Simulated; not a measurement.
SnHEt3 (C6H16Sn). Total charge 0; singlet. Geometry r2SCAN-D4/def2-SVP; atoms count from 1.

| atom | x (Å) | y (Å) | z (Å) |
| --- | --- | --- | --- |
| Sn1 | -0.104 | -0.076 | 0.332 |
| H2 | -0.618 | -0.434 | 1.947 |
| C3 | -1.410 | 1.460 | -0.491 |
| C4 | -1.412 | 2.755 | 0.317 |
| H5 | -2.425 | 1.032 | -0.556 |
| H6 | -1.082 | 1.642 | -1.530 |
| H7 | -2.084 | 3.513 | -0.123 |
| H8 | -1.748 | 2.590 | 1.354 |
| H9 | -0.408 | 3.208 | 0.371 |
| C10 | -0.236 | -1.891 | -0.863 |
| C11 | -1.644 | -2.479 | -0.923 |
| H12 | 0.478 | -2.619 | -0.441 |
| H13 | 0.134 | -1.642 | -1.873 |
| H14 | -1.680 | -3.397 | -1.534 |
| H15 | -2.021 | -2.742 | 0.079 |
| H16 | -2.366 | -1.771 | -1.364 |
| C17 | 1.952 | 0.637 | 0.397 |
| C18 | 2.922 | -0.363 | 1.021 |
| H19 | 1.955 | 1.590 | 0.953 |
| H20 | 2.244 | 0.880 | -0.639 |
| H21 | 3.956 | 0.026 | 1.042 |
| H22 | 2.648 | -0.605 | 2.061 |
| H23 | 2.948 | -1.314 | 0.463 |

In the def2 sets Sn takes a core potential; there is no spin–orbit coupling.

Q: Estimate the Mulliken populations from the PBE0/def2-TZVP orbitals of the program.

A: 
```json
{"atom": "Sn1", "charge (e)": "0.70"}
{"atom": "H2", "charge (e)": "-0.08"}
{"atom": "C3", "charge (e)": "-0.45"}
{"atom": "C4", "charge (e)": "-0.38"}
{"atom": "H5", "charge (e)": "0.12"}
{"atom": "H6", "charge (e)": "0.12"}
{"atom": "H7", "charge (e)": "0.12"}
{"atom": "H8", "charge (e)": "0.13"}
{"atom": "H9", "charge (e)": "0.12"}
{"atom": "C10", "charge (e)": "-0.45"}
{"atom": "C11", "charge (e)": "-0.38"}
{"atom": "H12", "charge (e)": "0.12"}
{"atom": "H13", "charge (e)": "0.12"}
{"atom": "H14", "charge (e)": "0.12"}
{"atom": "H15", "charge (e)": "0.13"}
{"atom": "H16", "charge (e)": "0.12"}
{"atom": "C17", "charge (e)": "-0.45"}
{"atom": "C18", "charge (e)": "-0.38"}
{"atom": "H19", "charge (e)": "0.12"}
{"atom": "H20", "charge (e)": "0.12"}
{"atom": "H21", "charge (e)": "0.12"}
{"atom": "H22", "charge (e)": "0.13"}
{"atom": "H23", "charge (e)": "0.12"}
```
Mulliken values depend strongly on the basis.

Q: And the Mayer bond orders between heavy atoms (over 0.3)?

A: Sn1–C3 0.88 (2.18 Å); Sn1–C10 0.88 (2.18 Å); Sn1–C17 0.88 (2.18 Å); C3–C4 1.00 (1.53 Å); C10–C11 1.00 (1.53 Å); C17–C18 1.00 (1.53 Å).
